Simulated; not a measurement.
All-electron atom: the rhenium ion Re31+ in [Kr] 4d8. Method: scalar-relativistic Kohn-Sham, HCTH/407, spin-polarised, spherical densities, finite nucleus; open shells are filled with parallel spins first (spin-orbit coupling, left out, can overturn this in heavy ions); Fermi nuclear charge, rms radius 5.3698 fm; computed with a radial shooting solver on a logarithmic mesh with Libxc functionals.

Radial electron density D(r) = 4 pi r^2 rho(r):

```
   r/bohr * D(r) (the largest magnitude, 139, reaches the edge; | marks zero)
 0.001384 |    *
  0.00156 |     *
 0.001759 |      *
 0.001983 |        *
 0.002254 |         *
 0.002541 |           *
 0.002865 |             *
  0.00323 |               *
 0.003642 |                  *
 0.004107 |                     *
 0.004668 |                        *
 0.005263 |                          *
 0.005934 |                             *
  0.00669 |                                *
 0.007543 |                                   *
 0.008505 |                                     *
 0.009589 |                                      *
   0.0109 |                                        *
  0.01229 |                                        *
  0.01385 |                                       *
  0.01562 |                                       *
  0.01761 |                                     *
  0.01986 |                                    *
  0.02257 |                                   *
  0.02545 |                                    *
  0.02869 |                                     *
  0.03235 |                                        *
  0.03648 |                                            *
  0.04113 |                                                *
  0.04674 |                                                    *
   0.0527 |                                                      *
  0.05942 |                                                      *
    0.067 |                                                    *
  0.07554 |                                                *
  0.08517 |                                            *
   0.0968 |                                          *
   0.1091 |                                          *
   0.1231 |                                             *
   0.1387 |                                                *
   0.1564 |                                                 *
   0.1764 |                                             *
   0.1989 |                                      *
    0.226 |                             *
   0.2548 |                      *
   0.2873 |                   *
    0.324 |                   *
   0.3653 |                    *
   0.4118 |                    *
   0.4681 |                 *
   0.5278 |            *
    0.595 |       *
   0.6709 |   *
   0.7564 | *
   0.8529 |*
   0.9694 *
    1.093 *
    1.232 *
    1.389 *
```

D(r) has 4 maxima, at r = 0.0122, 0.0557, 0.150, 0.386 bohr, and minima at 0.0233, 0.0999, 0.299 bohr, inside which lie 1.89, 11.09, 29.10 electrons.

Timing: the calculation behind this took 0.36 s (wall time) on one thread (processor not recorded).
